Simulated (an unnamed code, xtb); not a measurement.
One start, two levels: H6S2Si2 (intended: SMILES [SiH3]S[SiH2]S), torsions set: Si1-S2-Si3-S4 = 120 deg, H5-Si1-S2-Si3 = -60 deg, S2-Si3-S4-H10 = 0 deg.

```xyz
10

Si    -0.3580     1.7319    -0.4882
S      1.0770     0.1925    -0.9233
Si     0.4740    -1.0330     0.7385
S     -0.2116    -2.9458     0.0420
H     -1.7188     1.1786    -0.5398
H     -0.0975     2.3029     0.8418
H     -0.2433     2.7957    -1.4966
H     -0.5835    -0.3709     1.5176
H      1.6385    -1.2425     1.6111
H      0.0232    -2.6094    -1.3031
```
Charge 0, spin multiplicity 1.

With GFN2-xTB as run in xtb the first stationary point (minimum) lies 22.61 kJ/mol below the start; the intended bonds are there; point group C1.

Task: What does PBE0/def2-TZVP, restricted (unnamed code) give from the same start?

Result: The same connectivity: the first stationary point (minimum) lies 14.68 kJ/mol below the start; the intended bonds are there; point group C1.
Bonds (Å): Si1–S2 2.141, Si1–H5 1.484, Si1–H6 1.485, Si1–H7 1.483, S2–Si3 2.136, Si3–S4 2.128, Si3–H8 1.486, Si3–H9 1.482, S4–H10 1.344; angles (°): S2–Si1–H5 111.0, S2–Si1–H6 111.1, S2–Si1–H7 105.8, H5–Si1–H6 108.9, H5–Si1–H7 110.1, H6–Si1–H7 109.8, Si1–S2–Si3 97.3, S2–Si3–S4 110.8, S2–Si3–H8 107.9, S2–Si3–H9 111.7, S4–Si3–H8 112.2, S4–Si3–H9 104.3, H8–Si3–H9 109.8, Si3–S4–H10 94.5. PBE0: Another start of this set ends 3.68 kJ/mol lower at this level (same bonds; that end against this one: another conformation, S–Si–S–Si torsions 52° against 150°; C1). Bonds are judged by distance (1.2 times the sum of covalent radii, 1.32 for bridging hydrogen, 1.5 where pieces are held stiffly; atoms across a flat four-ring of two O, N, S or halogen bridges, and doubly bridged s-block atoms, are not joined).
